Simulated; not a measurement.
PBE against FCI for [BH2]+, multiplicity 1. Each level is taken at its own relaxed geometries (where no basis is named, cc-pVTZ; correlated levels with the program's default frozen cores; DFT functionals carry a dispersion term only where D3 is named).

The structure compared is the lowest at FCI among those that both levels reach and that pass the checks made (modes over 15 cm⁻¹, clear bonding, no singlet with degenerate open orbitals and, where defined, T1 under 0.022 for singlets or 0.03 for open shells and <S²> within 0.1 of the pure value). Its geometry at FCI:

```xyz
3

B      0.0000     0.0000     0.0000
H      0.0000     0.0000     1.1740
H      0.0000     0.0000    -1.1740
```
Charge +1, spin multiplicity 1.

| quantity | HF | PBE | PBE0 | MP2 | CCSD(T) | FCI | PBE − FCI |
|---|---|---|---|---|---|---|---|
| mean B–H bond (Å) | 1.166 | 1.185 | 1.178 | 1.169 | 1.174 | 1.174 | +0.011 |
| highest mode (cm⁻¹) | 3072 | 2883 | 2948 | 3026 | 2973 | 2971 | -88 |
| harmonic zero-point energy (kcal/mol) | 11.35 | 10.62 | 10.85 | 11.12 | 10.93 | 10.92 | -0.30 |

The ab initio and DFT runs are restricted. FCI started from a stationary point reached with frozen-core CCSD(T)/cc-pVTZ. Only some starts were tried; other isomers or loose complexes may lie lower. Modes are matched by rank, not by symmetry. 

Full CI is exact within this basis and frozen core, and small bases are far from the limit. Differences are taken before rounding.
FCI: Full CI is exact only within this basis and frozen core, and gives the lowest state of the symmetry of its starting determinant.
Bonds are judged by distance (1.2 times the sum of covalent radii, 1.32 for bridging hydrogen, 1.5 where pieces are held stiffly; atoms across a flat four-ring of two O, N, S or halogen bridges, and doubly bridged s-block atoms, are not joined).
